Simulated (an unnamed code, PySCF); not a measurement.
Breaking the Al1–H2 bond in AlH3Se (SMILES [AlH2][SeH]) (multiplicity 1 held, fragments rigid). Energies count from the point at 1.573 Å.
Geometry at that point (charge 0, multiplicity 1):
```xyz
5

Al     0.364     0.027    -1.557
H     -0.699    -0.570    -2.552
H      1.745     0.642    -1.994
Se    -0.201    -0.030     0.697
H      1.061     0.607     1.107
```

Restricted levels (R-, RO-) in cc, def2 and unpolarised 6-31G sets keep to the state of the molecule at rest. Unrestricted levels (U-) break spin symmetry where that is lower. Levels need not reach the same state.

Frozen-core correlation. Filled d and f shells under p-block atoms count as core. Rows in LANL2DZ carry no dispersion term and start afresh at each structure. LANL2DZ brings its own core potentials from Na on.

Programs: unnamed code (Gaussian basis) for Hartree–Fock, density functionals and correlated methods; PySCF for LANL2DZ rows.

One of these levels gives 4.659 eV for the energy at R = 5.035 Å. Which?
(A) R-CCSD/def2-TZVPP
(B) R-PBE/def2-TZVPP
(C) U-HF/LANL2DZ
(D) U-CCSD(T)/def2-TZVPP

B, R-PBE/def2-TZVPP. The others give 2.784 (U-HF/LANL2DZ), 4.120 (R-CCSD/def2-TZVPP), 3.777 (U-CCSD(T)/def2-TZVPP). At this distance R-CCSD, like R-PBE, ends too high: that is a failure of the method on a closed-shell reference as the bond breaks, not the bond's true energy.

Doubts at one or more of the structures used: a spin-contaminated determinant (U-HF/LANL2DZ, U-CCSD(T)/def2-TZVPP); a restricted determinant that unrestricted orbitals would lower (R-PBE/def2-TZVPP, R-CCSD/def2-TZVPP); other coupled-cluster roots lie near (R-CCSD/def2-TZVPP); T1 above 0.05 (R-CCSD/def2-TZVPP).

The unnamed code is a program for electronic structure.
